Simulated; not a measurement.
Reactions of BrClH2OSn, SMILES `[OH][SnH]([Cl])[Br]`.

Gas-phase electronic energies from the program, PBE0-D4/def2-TZVP geometries. CCSD(T)/CBS is the MP2 limit (def2-TZVPP, def2-QZVPP) plus CCSD(T) − MP2 in def2-TZVPP, frozen cores. This one scheme is used for every species. Elements past krypton have def2 core potentials. For Br, Ge, Sn outer-core shells are correlated without core-valence functions, which leaves a few kJ/mol of doubt a bond. Scalar relativity is left out up to krypton. One conformer a species, not always the lowest.

Question: Order these by ΔE at CCSD(T)/CBS, lowest first. (An estimate is asked.)
A. `[OH][SnH]([Cl])[Br]` + `O[Si](F)(Cl)Cl` → `[Cl][SnH]([Cl])[Br]` + `O[Si](O)(F)Cl`
B. `[OH][SnH]([Cl])[Br]` + `COB(O)F` → `C[O][SnH]([OH])[Cl]` + `OB(F)Br`
C. `[OH][SnH]([Cl])[Br]` + `[NH2][Ge][OH]` → `[NH2][SnH]([OH])[Cl]` + `[OH][Ge][Br]`
D. `[OH][SnH]([Cl])[Br]` + `F[SiH]1C[SiH2]O1` → `[OH][Sn]([F])([Cl])[Br]` + `C1[SiH2]O[SiH2]1`
E. `[OH][SnH]([Cl])[Br]` + `SB(S)Br` → `[OH][SnH]([Br])[Br]` + `SB(S)Cl`
F. `[OH][SnH]([Cl])[Br]` + `CN(C)[Si]O` → `[OH][SnH]([OH])[Cl]` + `CN(C)[Si]Br`
G. `[OH][SnH]([Cl])[Br]` + `CO[SiH2][AlH2]` → `C[O][SnH]([OH])[Br]` + `[AlH2][SiH2]Cl`
H. `[OH][SnH]([Cl])[Br]` + `B[Si](C)(N)F` → `[Cl][SnH2][Br]` + `C[Si](N)(F)BO`

Answer: H (-1.15 eV), A (-0.80 eV), E (-0.20 eV), C (+0.21 eV), G (+0.53 eV), F (+0.63 eV), D (+1.19 eV), B (+1.40 eV).

Largest T1 diagnostic: 0.014, for `[NH2][Ge][OH]`.

Wall-clock times of runs on species here (4 to 13 atoms): PBE0-D4/def2-TZVPP single point (25 runs), 1.1 to 7.5 s each on 2 to 4 threads, plus one NVIDIA H100 GPU for one of the runs; PBE0-D4/def2-TZVP vibrational analysis (19 runs), 29 s to 3.5 min each on 2 to 4 threads, plus one NVIDIA H100 GPU for one of the runs. They ran on various AMD EPYC, Arm Neoverse and Intel Xeon processors (where recorded). Some hosts and some GPUs were shared, and the program was a development build.
